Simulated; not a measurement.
The numbers below are computed, except where a source is named.
All-electron atom: Zr4+ in [Ar] 3d10 4p6 4f2 (not the ground configuration).

Level of theory: scalar-relativistic Kohn-Sham, exchange-only PBE, spin-polarised, spherical densities, point nucleus; open shells are filled with parallel spins first (spin-orbit coupling, left out, can overturn this in heavy ions) (a radial shooting solver on a logarithmic mesh with Libxc functionals).

Energy parts (eV):
part                   energy
total              -97631.241
kinetic            100436.722
electron-nucleus  -233061.101
Hartree             37985.932
exchange            -2992.795

Orbitals (lengths in bohr, moments of r in powers of bohr; r(90%) holds 90 % of the orbital's charge):
orbital  occ.  eigenvalue (eV)  r(90%)      <r^4>
1s up       1        -17890.39  0.0664  8.870e-06
1s down     1        -17890.41  0.0664  8.870e-06
2s up       1        -2533.022   0.251   0.001673
2s down     1        -2533.032   0.251   0.001673
2p up       3        -2265.850   0.231   0.001201
2p down     3        -2265.863   0.231   0.001201
3s up       1        -465.7665   0.677    0.08971
3s down     1        -465.7466   0.677    0.08966
3p up       3        -378.6867   0.698     0.1005
3p down     3        -378.6648   0.698     0.1005
3d up       5        -235.8441   0.723     0.1172
3d down     5        -235.8195   0.722     0.1168
4p up       3         -84.2406    1.85      5.016
4p down     3         -83.2795    1.83      4.843
4f up       2         -22.3939    4.02      106.2

The highest occupied level is 4f up at -22.394 eV. Summed over all electrons, <r^2> = 31.35 bohr^2, which gives a Langevin (diamagnetic) susceptibility term of -24.8 x 10^-6 cm^3/mol. The density falls to 0.001 e/bohr^3 at r = 4.16 bohr.

Run time: the run behind this took 0.18 s (wall time) on one thread (processor not recorded).
